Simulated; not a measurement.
Values are calculated unless marked as measured or tabulated.
Minus the highest occupied eigenvalue as an estimate of the ionisation energy, Ba20+ to Ba39+. The LB94 potential has the -1/r tail that LDA and GGA lack but no energy functional. Code: a radial shooting solver on a logarithmic mesh with Libxc functionals. Model: scalar-relativistic Kohn-Sham, LB94 model potential, spin-polarised, spherical densities, finite nucleus; open shells are filled with parallel spins first (spin-orbit coupling, left out, can overturn this in heavy ions); Fermi nuclear charge, rms radius 4.8378 fm.

species,configuration,HOMO,-e(HOMO) (eV),<r> (bohr),"IE, NIST (eV)",kind
Ba20+,[Kr],4p,653.11,0.646,646,theory
Ba21+,[Ar] 3d10 4s2 4p5,4p down,688.49,0.639,679,theory
Ba22+,[Ar] 3d10 4s2 4p4,4p down,724.47,0.631,717,theory
Ba23+,[Ar] 3d10 4s2 4p3,4p up,764.02,0.628,752,theory
Ba24+,[Ar] 3d10 4s2 4p2,4p up,800.91,0.621,809,theory
Ba25+,[Ar] 3d10 4s2 4p1,4p up,838.35,0.614,846,theory
Ba26+,[Ar] 3d10 4s2,4s,948.45,0.593,935,theory
Ba27+,[Ar] 3d10 4s1,4s up,988.78,0.588,976.6,semi-emp.
Ba28+,[Ar] 3d10,3d,1690.6,0.258,1695,theory
Ba29+,[Ar] 3d9,3d down,1775.3,0.255,1776,theory
Ba30+,[Ar] 3d8,3d down,1861.4,0.252,1864,theory
Ba31+,[Ar] 3d7,3d down,1948.7,0.249,1958,theory
Ba32+,[Ar] 3d6,3d down,2037.3,0.247,2047,theory
Ba33+,[Ar] 3d5,3d up,2146.2,0.244,2142,theory
Ba34+,[Ar] 3d4,3d up,2239.0,0.241,2256,theory
Ba35+,[Ar] 3d3,3d up,2333.2,0.238,2349,theory
Ba36+,[Ar] 3d2,3d up,2428.5,0.236,2452,theory
Ba37+,[Ar] 3d1,3d up,2525.0,0.233,2547,theory
Ba38+,[Ar],3p,2839.8,0.262,2814,theory
Ba39+,[Ne] 3s2 3p5,3p down,2927.1,0.260,2901,theory

Reference values: NIST Atomic Spectra Database (exp. = measured, semi-emp. = semi-empirical, theory = theoretical value adopted there). Open shells are spherical and high-spin; term and fine-structure splittings are not resolved. Spin-orbit splitting is averaged out at the scalar-relativistic level.

Timing: 20 timed runs behind this needed 0.08 to 0.14 s of wall time each (median 0.1 s), on one thread (processor not recorded).
